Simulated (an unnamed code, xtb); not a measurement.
PBE against PBE0 for H2O2Si2, multiplicity 1. Each level is taken at its own relaxed geometries (xtb for GFN2-xTB; the unnamed code for the rest; where no basis is named, def2-TZVP; correlated levels with the program's default frozen cores; DFT functionals carry a dispersion term only where D3 is named).

The structure compared is the lowest at PBE0 among those that both levels reach and that pass the checks made (modes over 15 cm⁻¹, clear bonding, no singlet with degenerate open orbitals and, where defined, T1 under 0.022 for singlets or 0.03 for open shells and <S²> within 0.1 of the pure value). Its geometry at PBE:

```xyz
6

Si    -1.8962    -0.1608     0.0132
O     -0.7158     0.5665     1.0267
Si     0.5180     0.0439    -0.0036
O     -0.6244    -0.6797    -1.0176
H      1.4520    -0.9289     0.6312
H      1.2663     1.1591    -0.6500
```
Charge 0, spin multiplicity 1.

```
quantity                                                    GFN2-xTB    PBE  PBE0    MP2
----------------------------------------------------------  --------  -----  ----  -----
O[Si](O)=[Si] (C1) above O1[Si]O[SiH2]1 (C2v) (kcal/mol)           -   82.5     …      -
O[Si@H]1O[Si]1 (C1) above O1[Si]O[SiH2]1 (C2v) (kcal/mol)          -   43.5     …      -
O=[Si]1O[SiH2]1 (Cs) above O1[Si]O[SiH2]1 (C2v) (kcal/mol)         -   49.0     …   55.6
mean O–Si bond (Å)                                             1.681  1.704     …  1.692
mean Si–H bond (Å)                                             1.447  1.490     …  1.471
highest mode (cm⁻¹)                                             2415   2194     …   2333
harmonic zero-point energy (kcal/mol)                          15.52  16.04     …  17.00
```

Problem. Estimate the withheld PBE0 values from the levels shown.

Solution. 
- O[Si](O)=[Si] (C1) above O1[Si]O[SiH2]1 (C2v) (kcal/mol), PBE0: 85.9
- O[Si@H]1O[Si]1 (C1) above O1[Si]O[SiH2]1 (C2v) (kcal/mol), PBE0: 47.1
- O=[Si]1O[SiH2]1 (Cs) above O1[Si]O[SiH2]1 (C2v) (kcal/mol), PBE0: 55.1
- mean O–Si bond (Å), PBE0: 1.682
- mean Si–H bond (Å), PBE0: 1.480
- highest mode (cm⁻¹), PBE0: 2261
- harmonic zero-point energy (kcal/mol), PBE0: 16.76

PBE − PBE0: O[Si](O)=[Si] (C1) above O1[Si]O[SiH2]1 (C2v) (kcal/mol) -3.4; O[Si@H]1O[Si]1 (C1) above O1[Si]O[SiH2]1 (C2v) (kcal/mol) -3.7; O=[Si]1O[SiH2]1 (Cs) above O1[Si]O[SiH2]1 (C2v) (kcal/mol) -6.1; mean O–Si bond (Å) +0.022; mean Si–H bond (Å) +0.010; highest mode (cm⁻¹) -67; harmonic zero-point energy (kcal/mol) -0.72.

A dash: that level gave no like point that passes the checks.

Energy differences are electronic, without zero-point terms. The ab initio and DFT runs are restricted. MP2 started from a stationary point reached with PBE/def2-TZVP. Only some starts were tried; other isomers or loose complexes may lie lower. Modes are matched by rank, not by symmetry. 

PBE0 is itself an approximate functional, so these are differences between two approximations. Differences are taken before rounding.
Bonds are judged by distance (1.2 times the sum of covalent radii, 1.32 for bridging hydrogen, 1.5 where pieces are held stiffly; atoms across a flat four-ring of two O, N, S or halogen bridges, and doubly bridged s-block atoms, are not joined).
